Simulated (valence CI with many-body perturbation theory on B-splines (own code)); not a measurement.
Fr63+: E2, M1 decay

Computed by configuration interaction combined with many-body perturbation theory (CI+MBPT): six valence electrons over a frozen Dirac-Fock core [Ar], a basis of 7 s, 7 p, 8 d, 6 f, 4 g, 1 h functions for each j, with the one-electron correlation potential Σ1 (screened to all orders), the two-electron term Σ2, the three-electron term Σ3, Breit, model QED; selected single and double excitations, second order for the rest, scaled by the run's own slope (own B-spline code, finite nucleus).

The last digits are not significant, and no measured levels were compared; by estimate large intervals hold to a few tenths of a per cent, small ones and those within an open d or f shell to about a per cent. Core correlation moves these levels by up to 20000 cm⁻¹, and in measured spectra 5 to 20 % of such shifts remained as error; rates that hang on mixing are uncertain with them. Among the levels kept, up to 910 cm⁻¹ of a level comes from second order outside the variational space, and about a tenth of that is noise between levels of different J, which matters for small intervals. The list stops below the first excitations out of the core. Only levels of the ground parity were solved; by the run's estimate the other parity begins above the list, which can be wrong where configurations are misplaced.

Lines 1 to 50 of 68 in falling wavelength, among levels below 2591600 cm⁻¹, chosen from the decays that carry over 1 % of a level's rate. Wavelengths and rates use the calculated energies. Electric multipoles are in the length gauge with retardation, E1 and E2 with the static RPA response of the core. M1 uses the relativistic operator with retardation. Weak lines are less certain than strong ones. Lines between different terms over intervals too small for the method are left out, as are lines whose strength nearly cancels. The highest levels of a list are the least certain. Branching is blank where the lifetime is uncertain.

Levels are named by their leading jj configuration (3d3/2^4 stands for four electrons in 3d with j = 3/2), which in mixed levels can hold well under half, so a name can repeat and another be missing. Letters in brackets count levels of one name in rising energy.

```
λ vac (Å)                      Upper                      Lower  Type   A (s⁻¹)  Branch %
     1203      (3d3/2^4 3d5/2^2) J=2      (3d3/2^4 3d5/2^2) J=4    E2  4.37e-02     100.0
    708.2  (3d3/2^3 3d5/2^3) J=4 [b]  (3d3/2^3 3d5/2^3) J=3 [b]    M1  5.00e+03       1.3
    502.7      (3d3/2^4 3d5/2^2) J=0      (3d3/2^4 3d5/2^2) J=2    E2  1.31e+01     100.0
    495.7      (3d3/2^3 3d5/2^3) J=0  (3d3/2^3 3d5/2^3) J=1 [a]    M1  9.51e+04          
    429.0  (3d3/2^3 3d5/2^3) J=4 [b]      (3d3/2^3 3d5/2^3) J=5    M1  1.47e+04       3.8
    325.6  (3d3/2^3 3d5/2^3) J=4 [b]  (3d3/2^3 3d5/2^3) J=4 [a]    M1  3.63e+04       9.4
    304.1  (3d3/2^3 3d5/2^3) J=2 [b]  (3d3/2^3 3d5/2^3) J=3 [a]    M1  7.62e+04       2.7
    113.5  (3d3/2^2 3d5/2^4) J=2 [a]  (3d3/2^3 3d5/2^3) J=1 [b]    M1  1.03e+06       1.3
    110.2      (3d3/2^2 3d5/2^4) J=0  (3d3/2^3 3d5/2^3) J=1 [b]    M1  2.77e+06       3.2
    108.0  (3d3/2^3 3d5/2^3) J=1 [a]      (3d3/2^4 3d5/2^2) J=0    M1  5.71e+06      13.0
    105.8  (3d3/2^2 3d5/2^4) J=4 [a]  (3d3/2^3 3d5/2^3) J=4 [b]    M1  7.94e+05       1.3
    104.6  (3d3/2^2 3d5/2^4) J=3 [a]  (3d3/2^3 3d5/2^3) J=3 [c]    M1  8.00e+05       1.4
    104.4  (3d3/2^2 3d5/2^4) J=3 [a]  (3d3/2^3 3d5/2^3) J=2 [b]    M1  1.72e+06       3.0
    101.5      (3d3/2^2 3d5/2^4) J=5  (3d3/2^3 3d5/2^3) J=4 [b]    M1  4.86e+06      13.7
    96.48  (3d3/2^2 3d5/2^4) J=2 [a]  (3d3/2^3 3d5/2^3) J=3 [b]    M1  1.09e+06       1.4
    96.01  (3d3/2^2 3d5/2^4) J=3 [b]  (3d3/2^3 3d5/2^3) J=2 [b]    M1  1.51e+06       3.8
    94.56      (3d3/2^2 3d5/2^4) J=1  (3d3/2^3 3d5/2^3) J=2 [b]    M1  7.19e+06      15.0
    94.29  (3d3/2^2 3d5/2^4) J=3 [b]  (3d3/2^3 3d5/2^3) J=4 [b]    M1  8.77e+06      22.3
    94.16      (3d3/2^2 3d5/2^4) J=1  (3d3/2^3 3d5/2^3) J=1 [b]    M1  7.30e+06      15.2
    93.48  (3d3/2^2 3d5/2^4) J=4 [b]  (3d3/2^3 3d5/2^3) J=3 [c]    M1  1.24e+06       4.5
    93.18  (3d3/2^3 3d5/2^3) J=3 [a]      (3d3/2^4 3d5/2^2) J=2    M1  9.86e+06      25.7
    92.05  (3d3/2^2 3d5/2^4) J=4 [a]  (3d3/2^3 3d5/2^3) J=3 [b]    M1  2.31e+06       3.9
    91.69  (3d3/2^2 3d5/2^4) J=4 [b]  (3d3/2^3 3d5/2^3) J=4 [b]    M1  3.49e+05       1.3
    91.59  (3d3/2^2 3d5/2^4) J=2 [b]  (3d3/2^3 3d5/2^3) J=2 [b]    M1  1.11e+06       3.5
    91.22  (3d3/2^2 3d5/2^4) J=2 [b]  (3d3/2^3 3d5/2^3) J=1 [b]    M1  5.49e+05       1.7
    89.42  (3d3/2^2 3d5/2^4) J=3 [a]  (3d3/2^3 3d5/2^3) J=3 [b]    M1  2.56e+06       4.5
    88.90  (3d3/2^3 3d5/2^3) J=1 [a]      (3d3/2^4 3d5/2^2) J=2    M1  3.83e+07      87.0
    88.29  (3d3/2^2 3d5/2^4) J=3 [a]  (3d3/2^3 3d5/2^3) J=2 [a]    M1  8.25e+06      14.6
    88.27      (3d3/2^2 3d5/2^4) J=1      (3d3/2^3 3d5/2^3) J=0    M1  9.30e+06      19.4
    86.69  (3d3/2^2 3d5/2^4) J=2 [a]  (3d3/2^3 3d5/2^3) J=1 [a]    M1  1.79e+07      23.2
    86.48  (3d3/2^3 3d5/2^3) J=3 [a]      (3d3/2^4 3d5/2^2) J=4    M1  2.86e+07      74.3
    86.28  (3d3/2^3 3d5/2^3) J=4 [a]      (3d3/2^4 3d5/2^2) J=4    M1  3.31e+07     100.0
    84.87  (3d3/2^2 3d5/2^4) J=4 [a]      (3d3/2^3 3d5/2^3) J=5    M1  8.74e+06      14.8
    84.71      (3d3/2^2 3d5/2^4) J=0  (3d3/2^3 3d5/2^3) J=1 [a]    M1  8.31e+07      96.8
    83.43  (3d3/2^3 3d5/2^3) J=1 [b]      (3d3/2^4 3d5/2^2) J=0    M1  1.51e+07      92.5
    83.21  (3d3/2^2 3d5/2^4) J=3 [b]  (3d3/2^3 3d5/2^3) J=3 [b]    M1  1.58e+07      40.4
    82.97  (3d3/2^2 3d5/2^4) J=2 [a]  (3d3/2^3 3d5/2^3) J=3 [a]    M1  5.67e+07      73.8
    82.24  (3d3/2^2 3d5/2^4) J=3 [b]  (3d3/2^3 3d5/2^3) J=2 [a]    M1  9.95e+06      25.4
    82.10      (3d3/2^2 3d5/2^4) J=5      (3d3/2^3 3d5/2^3) J=5    M1  9.40e+06      26.5
    81.83      (3d3/2^2 3d5/2^4) J=5      (3d3/2^3 3d5/2^3) J=6    M1  1.90e+07      53.7
    81.46  (3d3/2^3 3d5/2^3) J=2 [a]      (3d3/2^4 3d5/2^2) J=2    M1  2.09e+07      99.9
    81.37      (3d3/2^3 3d5/2^3) J=6      (3d3/2^4 3d5/2^2) J=4    E2  9.35e+02     100.0
    81.18  (3d3/2^2 3d5/2^4) J=4 [b]  (3d3/2^3 3d5/2^3) J=3 [b]    M1  4.74e+06      17.1
    81.17      (3d3/2^2 3d5/2^4) J=1  (3d3/2^3 3d5/2^3) J=2 [a]    M1  6.94e+06      14.5
    81.10      (3d3/2^3 3d5/2^3) J=5      (3d3/2^4 3d5/2^2) J=4    M1  7.07e+06      99.9
    80.52  (3d3/2^3 3d5/2^3) J=3 [b]      (3d3/2^4 3d5/2^2) J=2    M1  3.33e+06      27.9
    80.39      (3d3/2^2 3d5/2^4) J=6      (3d3/2^3 3d5/2^3) J=5    M1  5.82e+06      29.4
    80.12      (3d3/2^2 3d5/2^4) J=6      (3d3/2^3 3d5/2^3) J=6    M1  1.40e+07      70.5
    79.88  (3d3/2^2 3d5/2^4) J=2 [b]  (3d3/2^3 3d5/2^3) J=3 [b]    M1  9.26e+06      28.9
    79.85  (3d3/2^2 3d5/2^4) J=4 [a]  (3d3/2^3 3d5/2^3) J=4 [a]    M1  4.67e+07      79.1
```

Timing: the calculation behind this took 3.6 min on one thread of Intel Xeon at 2.3 GHz. The host was shared, so the time is rough.
